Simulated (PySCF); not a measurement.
Someone meant to run CCSD/STO-3G run with PySCF on C$_{3}$H$_{4}$N$_{2}$, charge -1, doublet (typed; the unrestricted solution is spin-contaminated), at a GFN2-xTB geometry (a state made from the parent by changing its charge; the spin is typed, not shown lowest) (in this run its highest filled SCF level lies above zero, so its values depend strongly on the basis, on diffuse functions most of all).

PySCF was given this input:
```python
from pyscf import gto, scf, cc

mol = gto.M(
    atom='''
C    -0.84652934   -0.79820206   -0.09033747
C    -0.98675970    0.56810509   -0.20046441
N     0.30353582    1.16944435    0.00193029
C     1.10396885   -0.00117219    0.31192324
N     0.41553358   -1.16883674    0.17615163
H    -1.63968728   -1.53536007   -0.17101545
H    -1.83265158    1.17121505   -0.49959039
H     0.64061912    1.70945800   -0.82541420
H     2.17415517    0.03804876    0.12271830
''',
    basis='sto-3g',
    charge=-1,
    spin=1,
    verbose=4,
)

mf = scf.UHF(mol)
mf.kernel()

mycc = cc.CCSD(mf)
mycc.max_cycle = 3
mycc.kernel()
print('E(CCSD) = %.10f' % mycc.e_tot)
```

It wrote (shortened):

```
direct_scf = True
direct_scf_tol = 1e-13
number electrons alpha = 19  beta = 18
Set gradient conv threshold to 3.16228e-05
init E= -223.283106137738

cycle= 1 E= -221.668887026795  delta_E= 1.61  |g|= 0.324  |ddm|= 3.12
cycle= 2 E= -221.747631940455  delta_E= -0.0787  |g|= 0.129  |ddm|= 0.634
cycle= 3 E= -221.759248412215  delta_E= -0.0116  |g|= 0.0427  |ddm|= 0.219
cycle= 4 E= -221.762378108436  delta_E= -0.00313  |g|= 0.0244  |ddm|= 0.102
cycle= 5 E= -221.764291629713  delta_E= -0.00191  |g|= 0.0185  |ddm|= 0.0846
cycle= 6 E= -221.765888786983  delta_E= -0.0016  |g|= 0.0128  |ddm|= 0.0934
cycle= 7 E= -221.767125689585  delta_E= -0.00124  |g|= 0.00674  |ddm|= 0.128
cycle= 8 E= -221.767316129324  delta_E= -0.00019  |g|= 0.00289  |ddm|= 0.0458
cycle= 9 E= -221.767353285268  delta_E= -3.72e-05  |g|= 0.00134  |ddm|= 0.0239
cycle= 10 E= -221.767359120221  delta_E= -5.83e-06  |g|= 0.000628  |ddm|= 0.00791
cycle= 11 E= -221.767360712459  delta_E= -1.59e-06  |g|= 0.000435  |ddm|= 0.00355
cycle= 12 E= -221.767361755409  delta_E= -1.04e-06  |g|= 0.000313  |ddm|= 0.00384
cycle= 13 E= -221.767362257588  delta_E= -5.02e-07  |g|= 0.000227  |ddm|= 0.00188
cycle= 14 E= -221.767362786439  delta_E= -5.29e-07  |g|= 0.000117  |ddm|= 0.00341
cycle= 15 E= -221.76736288342  delta_E= -9.7e-08  |g|= 5.24e-05  |ddm|= 0.00125
cycle= 16 E= -221.767362901694  delta_E= -1.83e-08  |g|= 1.91e-05  |ddm|= 0.000648
cycle= 17 E= -221.767362903045  delta_E= -1.35e-09  |g|= 6.86e-06  |ddm|= 0.00015
cycle= 18 E= -221.767362903166  delta_E= -1.21e-10  |g|= 1.75e-06  |ddm|= 4.44e-05
Extra cycle  E= -221.767362903169  delta_E= -3.64e-12  |g|= 9.65e-07  |ddm|= 3.67e-06
converged SCF energy = -221.767362903169  <S^2> = 0.92951936  2S+1 = 2.1721136

******** <class 'pyscf.cc.uccsd.UCCSD'> ********
CC2 = 0
CCSD nocc = (np.int64(19), np.int64(18)), nmo = (29, 29)
max_cycle = 3
direct = 0
conv_tol = 1e-07
conv_tol_normt = 1e-06
diis_space = 6
diis_start_cycle = 0
diis_start_energy_diff = 1e+09
Init t2, MP2 energy = -0.240836189264316
Init E_corr(UCCSD) = -0.240836189265381
cycle = 1  E_corr(UCCSD) = -0.276850427431214  dE = -0.0360142382  norm(t1,t2) = 0.101521
cycle = 2  E_corr(UCCSD) = -0.290523767194339  dE = -0.0136733398  norm(t1,t2) = 0.0490039
cycle = 3  E_corr(UCCSD) = -0.302017230927559  dE = -0.0114934637  norm(t1,t2) = 0.0315544
UCCSD not converged
E(UCCSD) = -222.069380134097  E_corr = -0.3020172309275587
E(CCSD) = -222.0693801341
```

Problem. Find the mistake and give the fix.

Solution. mycc.max_cycle is too small. The run doesn't converge: `UCCSD not converged`. Mend: leave the default.
```diff
 mycc = cc.CCSD(mf)
-mycc.max_cycle = 3
 mycc.kernel()
```
The mended run converges to -222.07005 Eh.
